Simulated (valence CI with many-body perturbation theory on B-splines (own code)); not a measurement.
# Which ion has this spectrum?

A relativistic CI+MBPT calculation for an atom or ion with 40 electrons gives these levels (cm⁻¹):

```json
{"J": "0", "Parity": "even", "E": "0", "g": ""}
{"J": "1", "Parity": "even", "E": "876113", "g": "1.49"}
{"J": "4", "Parity": "even", "E": "940832", "g": "1.05"}
{"J": "2", "Parity": "even", "E": "961238", "g": "1.16"}
{"J": "3", "Parity": "even", "E": "975529", "g": "1.08"}
{"J": "2", "Parity": "even", "E": "1793645", "g": "1.35"}
{"J": "0", "Parity": "even", "E": "1798235", "g": ""}
{"J": "4", "Parity": "even", "E": "1816388", "g": "1.13"}
{"J": "3", "Parity": "even", "E": "1824455", "g": "1.20"}
```

The energies are calculated, and their last digits are not significant.

**Question.** Which is it?
A. Db65+
B. Bh67+
C. Sg66+
D. Lr63+

**Answer.** A. Db65+, ground level (4d3/2^4) J=0.

The calculation behind this took 1.8 min on one thread of Arm Neoverse V1. The host was shared with other jobs, which can slow a run.
